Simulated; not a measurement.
Ag, 47 electrons, occupied as [Ar] 3d10 4s2 4p4 4d10 5s1 5d2 (not the ground configuration). Calculated with a radial shooting solver on a logarithmic mesh with Libxc functionals: Dirac Kohn-Sham, B86b exchange with PBE correlation, spin-unpolarised, spherical densities, point nucleus; open shells fill j = l - 1/2 first.

Unscreened Slater integrals over Kohn-Sham orbitals (cm^-1). Large and small components are both included. Empty in this configuration: 5d5/2.

integral          value
F0(5d3/2,5d3/2)   30559
F2(5d3/2,5d3/2)   15810
F0(5d3/2,5s1/2)   39095
G2(5d3/2,5s1/2)  5412.1
F0(5d3/2,4d5/2)   40424
F2(5d3/2,4d5/2)  4429.0
G2(5d3/2,4d5/2)  1025.0
G4(5d3/2,4d5/2)  800.63
F0(5d3/2,4d3/2)   40440
F2(5d3/2,4d3/2)  4367.3
G0(5d3/2,4d3/2)  923.34
G2(5d3/2,4d3/2)  1022.6
F0(5d3/2,5d5/2)   30451
F2(5d3/2,5d5/2)   15764
G2(5d3/2,5d5/2)   15763
G4(5d3/2,5d5/2)   10258
F0(5s1/2,5s1/2)   79600
F0(5s1/2,4d5/2)   97025
G2(5s1/2,4d5/2)   15125
F0(5s1/2,4d3/2)   97194
G2(5s1/2,4d3/2)   14689
F0(5s1/2,5d5/2)   38818
G2(5s1/2,5d5/2)  5197.8
F0(4d5/2,4d5/2)  159200
F2(4d5/2,4d5/2)   79667
F4(4d5/2,4d5/2)   52263
F0(4d5/2,4d3/2)  160090
F2(4d5/2,4d3/2)   80111
G2(4d5/2,4d3/2)   80066
G4(4d5/2,4d3/2)   52536
F0(4d5/2,5d5/2)   40128
F2(4d5/2,5d5/2)  4353.0
F4(4d5/2,5d5/2)  1471.9
G0(4d5/2,5d5/2)  926.08
G2(4d5/2,5d5/2)  1025.1
G4(4d5/2,5d5/2)  798.00
F0(4d3/2,4d3/2)  161000
F2(4d3/2,4d3/2)   80577
F0(4d3/2,5d5/2)   40144
F2(4d3/2,5d5/2)  4292.8
G2(4d3/2,5d5/2)  1022.6
G4(4d3/2,5d5/2)  793.94
F0(5d5/2,5d5/2)   30345
F2(5d5/2,5d5/2)   15721
F4(5d5/2,5d5/2)   10234

The calculation behind this took 0.19 s on one thread (processor not recorded).
